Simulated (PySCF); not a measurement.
**Finite-field polarisability of Cu+ (copper, charge +1)**

[Ar] 3d10, closed-shell 1S. Calculation: PySCF 2.14, in def2-TZVPPD; the non-relativistic Hamiltonian (point nucleus). Frozen: [Ar]. Energy changes in a uniform field (μhartree):

```json
{"axis": "x", "F (au)": "0.0071", "HF": "-98.847", "MP2": "-134.506", "CCSD": "-119.535", "CCSD(T)": "-126.700"}
{"axis": "x", "F (au)": "0.0142", "HF": "-395.871", "MP2": "-539.227", "CCSD": "-479.170", "CCSD(T)": "-508.020"}
```

Q: Derive α along x at CCSD(T) from the two fields.

A: With ΔE = −αF²/2 − γF⁴/24, α = −(16 ΔE(F) − ΔE(2F))/(6F²) = 5.023 bohr³.

Q: And the mean polarisability at each level?

A: HF 3.920, MP2 5.332, CCSD 4.739, CCSD(T) 5.023 bohr³.
